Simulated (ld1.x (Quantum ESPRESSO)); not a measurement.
# Scattering properties, TM potential for Ge (Z = 32)

ld1.x (Quantum ESPRESSO) 7.5 input, shortened:

```
&input
   title='Ge', zed=32., rel=2, dft='BP', iswitch=3,
   config='[Ar] 3d10 4s2 4p0', rel_dist='average'
 /
 &inputp
   pseudotype=2, tm=.true., lloc=0,
   nlcc=.true., new_core_ps=.true., rcore=0.80
 /
3
3P  2  1   6.00   0.00  0.85  0.85  0.0
3D  3  2  10.00   0.00  0.75  0.75  0.0
3S  1  0   2.00   0.00  0.90  0.90  0.0
 &test
   configts(1)='3s2 3p6 3d10 4s2 4p0'
 /
```

Open shells are filled in proportion to 2j + 1 (rel_dist='average').

Occupied shells without a wave of their own: 4s. They enter only through the test configuration that unscreens the potential, and ld1.x also counts them in the model core charge.

The phase is arctan(r·u′/u) with u = r·R(r), unwrapped; energies in Ry, scanned from -16 to 5 Ry. A pole is an energy at which the radial function vanishes at the test radius. The pseudo phase is shifted by a multiple of π to meet the all-electron one at the reference energy, and phase errors are pseudo minus all-electron; the curves can meet again beyond the range given. Levels narrower than the energy grid can be missing from the lists of poles.

Question: For each channel, where are the poles, and over which energies does the pseudopotential scatter like the atom?

Answer:

```tsv
channel	radius (bohr)	reference energy (Ry)	poles, all-electron	poles, pseudo	unbroken range about the reference energy with phases within 0.05 rad	phase error 1 Ry above the reference energy (rad)
s	1.00	-13.85	-11.08	-11.15	below -1.6	-0.001
p1/2	1.00	-10.18	-7.21	-7.27	below 3.2	-0.001
p3/2	1.00	-9.87	-6.73	-6.80	below 3.4	-0.001
d3/2	1.00	-3.65	-0.49	-0.55	the whole range	-0.001
d5/2	1.00	-3.61	-0.41	-0.47	the whole range	-0.001
```

A Bessel basis up to 400 Ry misses an occupied level by 0.03 Ry, so cutoffs and ghosts were not judged. The potential misses its own reference levels by up to 1.3 eV, so it is not fit for use. ld1.x takes every shell without a wave as core, so the model core holds the 4s electrons as well and exchange and correlation see them twice. This cancels in the reference configuration, but the file is broken for other ones, and its errors say nothing about a proper core correction.

Phases in the d5/2 channel:

```tsv
E (Ry)	all-electron	pseudo
-16.00	1.289	1.287
-15.04	1.276	1.274
-14.08	1.261	1.259
-13.12	1.244	1.241
-12.16	1.223	1.220
-11.20	1.197	1.194
-10.24	1.164	1.160
-9.28	1.119	1.115
-8.32	1.055	1.050
-7.36	0.956	0.951
-6.40	0.782	0.776
-5.44	0.426	0.418
-4.48	-0.278	-0.281
-3.52	-0.952	-0.952
-2.56	-1.285	-1.286
-1.60	-1.453	-1.456
-0.64	-1.552	-1.557
0.32	-1.621	-1.627
1.28	-1.673	-1.681
2.24	-1.717	-1.727
3.20	-1.757	-1.769
4.16	-1.795	-1.810
```

Timing: the calculation behind this took 6 s of wall time on one thread (processor not recorded).
